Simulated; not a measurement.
# Counterpoise correction, worked out

The pair of H2 (SMILES [H][H], atoms 1–2) and CF4 (SMILES FC(F)(F)F, atoms 3–7), both closed shells, in one local arrangement (a lower one may exist), relaxed at PBE0-D4/def2-TZVP:

H1  (0.364, -0.169, -2.529)
H2  (-0.347, -0.395, -2.505)
F3  (0.445, -1.095, 0.730)
C4  (-0.003, 0.113, 1.006)
F5  (-0.021, 0.286, 2.313)
F6  (0.787, 1.012, 0.455)
F7  (-1.224, 0.249, 0.529)
(Å)

Computed with an electronic-structure code (basis: def2-TZVPPD); correlated methods freeze the cores.

MP2 total energies in eV:

| system | geometry | basis functions | energy |
| --- | --- | --- | --- |
| pair | pair | all | -11922.85055 |
| H2 | as in the pair | all (partner as ghosts) | -31.69499 |
| CF4 | as in the pair | all (partner as ghosts) | -11891.14522 |
| H2 | as in the pair | its own | -31.69368 |
| CF4 | as in the pair | its own | -11891.14154 |
| H2 | free (PBE0-D4 minimum) | its own | -31.69368 |
| CF4 | free (PBE0-D4 minimum) | its own | -11891.14155 |

(1) Work out the interaction energy with and without the counterpoise correction, the superposition error, and the binding energy from the relaxed fragments.

T1 diagnostic: at most 0.012.

Results:

(1) Without correction: -11922.85055 − (-31.69368) − (-11891.14154) = -0.01533 eV.
With correction (each fragment in the whole basis): -11922.85055 − (-31.69499) − (-11891.14522) = -0.01034 eV = -0.24 kcal/mol.
The superposition error is the difference, 0.00499 eV: each fragment borrows its partner's functions.
Deformation from the free shapes: 0.00000 eV for H2 and 0.00001 eV for CF4.
Binding energy from relaxed fragments: -0.01034 + 0.00000 + 0.00001 = -0.01033 eV = -0.24 kcal/mol (electronic, without zero-point energy; negative means bound). For comparison, the corrected interaction energy by CCSD(T) at an estimated basis limit (MP2 extrapolated from triple and quadruple zeta, plus CCSD(T) − MP2 in triple zeta) is -0.014 eV.

For scale, one of the runs: CCSD(T)/def2-TZVPPD, 231 basis functions, launched by `dft run in.yaml --threads 4 --pin off --events-out ev --progress --plain --max-ram 9574MiB`. The run took 45 s on 4 CPU threads of an AMD EPYC 9R45 (shared host), with 4.7 GiB of host memory at its peak.
